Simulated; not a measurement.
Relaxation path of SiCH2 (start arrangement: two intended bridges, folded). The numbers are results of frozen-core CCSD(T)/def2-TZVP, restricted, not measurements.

```xyz
4

Si    -0.2249    -0.2948    -0.9350
C     -0.2249    -0.2948     0.9350
H      0.9907    -0.2948     0.0000
H     -0.5409     0.8844     0.0000
```
Charge 0, spin multiplicity 1.

Energy above the end point at the optimiser's evaluations (trial steps that it rejected included):

(evaluation, kcal/mol): (1, 74.92); (2, 60.47); (3, 45.01); (4, 32.51); (5, 16.51); (6, 5.01); (7, 0.99); (8, 3.91); (9, 0.03); (10, 0.00); (11, 0.00)

Distances along the way (Å):

```csv
evaluation,Si1–H3,Si1–H4,C2–H3,C2–H4
1,1.53,1.54,1.53,1.54
3,1.69,1.70,1.16,1.15
5,2.32,2.32,1.14,1.15
7,2.51,2.51,1.12,1.11
9,2.49,2.49,1.09,1.09
11,2.49,2.49,1.09,1.09
```

Outcome: the atoms rearrange to a network that is planar, 3 bonds (1 C with 3 neighbours, 1 Si with 1 neighbour), SMILES C=[Si]; minimum (C2v). The log notes that the restricted HF determinant, a minimum among restricted ones, is lowered by spin polarisation, as is common in HF with low-lying triplets, stretched bonds or diradicals. The multiplicity was held at 1; other spin states were not compared, and one may lie lower.
